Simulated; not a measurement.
Reactions of C2H7N3Si, SMILES `C[SiH](N)NC#N`.

Gas-phase electronic energies from the program, PBE0-D4/def2-TZVP geometries. CBS: MP2 limit from def2 TZ/QZ plus the TZ coupled-cluster correction, frozen cores. This one scheme is used for every species, atoms too. DFT in def2-TZVPP. Open shells (•) are unrestricted, without spin–orbit coupling. Spin–orbit coupling would lower the free atoms: a little for C, Si. Elements past krypton have def2 core potentials. Bonds to Ga, Se, Te are less sure, by a few kJ/mol each and by 10 to 20 or more in all where they break to atoms, as the def2 sets lack core-valence functions. Scalar relativity is left out up to krypton. Each species was taken in one conformer, which may not be the lowest.

```tsv
reaction	CCSD(T)/CBS(def2) (kJ/mol)
`C[SiH](N)NC#N` → `N#CN` + `C[Si]N`	240
`C[SiH](N)NC#N` + CH₃NH₂ → `CN[SiH](C)N` + `N#CN`	?
`C[SiH](N)NC#N` + H₂ → `C[SiH2]N` + `N#CN`	65
`C[SiH](N)NC#N` + H₂Te → `C[SiH](N)[TeH]` + `N#CN`	12
`C[SiH](N)NC#N` + `[CH3][AlH2]` → `C[SiH](N)[CH2][AlH2]` + `N#CN`	66
`C[SiH](N)NC#N` → `NC1=NCN1[SiH3]`	244
`C[SiH](N)NC#N` + `O[SiH2]S` → `C[SiH](N)S` + `N#CN[SiH2]O`	?
`C[SiH](N)NC#N` + `[SiH3][GaH2]` → `N#C[SiH2][GaH2]` + `C[SiH](N)N`	?
`C[SiH](N)NC#N` + H₂Se → `C[SiH](N)[SeH]` + `N#CN`	8
`C[SiH](N)NC#N` → 2 C• + 7 H• + 3 N• + Si•	5077
```

Fill in the missing values. (An estimate is asked.)

The calculation gave: `C[SiH](N)NC#N` + CH₃NH₂ → `CN[SiH](C)N` + `N#CN`: +15.0 kJ/mol; `C[SiH](N)NC#N` + `O[SiH2]S` → `C[SiH](N)S` + `N#CN[SiH2]O`: +8.4 kJ/mol; `C[SiH](N)NC#N` + `[SiH3][GaH2]` → `N#C[SiH2][GaH2]` + `C[SiH](N)N`: -73.4 kJ/mol.

Largest T1 diagnostic: 0.014, for `N#C[SiH2][GaH2]`.

Wall times of runs on species here (2 to 15 atoms): PBE0-D4/def2-TZVPP single point (20 runs), 0.05 to 4.7 s each; PBE0-D4/def2-TZVP relaxation (20 runs), 0.15 s to 2.6 min each; CCSD(T)/def2-TZVPP single point (20 runs), 0.1 s to 19 min each; PBE0-D4/def2-TZVP vibrational analysis (14 runs), 0.15 s to 5 min each. They ran on 2 to 4 threads of various AMD EPYC, Arm Neoverse and Intel Xeon processors (where recorded). Some hosts were shared with other jobs. The program was a development build.
